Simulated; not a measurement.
The numbers below are computed, except where a source is named.
All-electron atom: the terbium ion Tb4+ in [Kr] 4d10 4f8 5s1 5p6 (not the ground configuration). Code: a radial shooting solver on a logarithmic mesh with Libxc functionals. Model: Dirac Kohn-Sham, PBEsol, spin-unpolarised, spherical densities, point nucleus; open shells are shared between the two j in proportion to 2j + 1.

Radial electron density D(r) = 4 pi r^2 rho(r):

```
   r/bohr * D(r) (the largest magnitude, 113, reaches the edge; | marks zero)
 0.003528 |             *
 0.004668 |                   *
 0.006176 |                          *
 0.008106 |                                 *
  0.01073 |                                        *
  0.01408 |                                          *
  0.01863 |                                         *
  0.02465 |                                      *
  0.03235 |                                      *
   0.0428 |                                            *
  0.05618 |                                                     *
  0.07434 |                                                      *
  0.09836 |                                             *
   0.1291 |                                          *
   0.1708 |                                                *
   0.2242 |                                            *
   0.2967 |                          *
   0.3925 |                     *
   0.5152 |                        *
   0.6817 |                 *
   0.8948 |        *
    1.184 |     *
    1.567 |  *
    2.056 |*
    2.721 *
    3.571 *
    4.725 *
```

D(r) has 4 maxima, at r = 0.0150, 0.0665, 0.185, 0.507 bohr, and minima at 0.0289, 0.121, 0.362 bohr, inside which lie 2.02, 11.16, 29.41 electrons.

Run time: the calculation behind this took 0.18 s of wall time on one thread (processor not recorded).
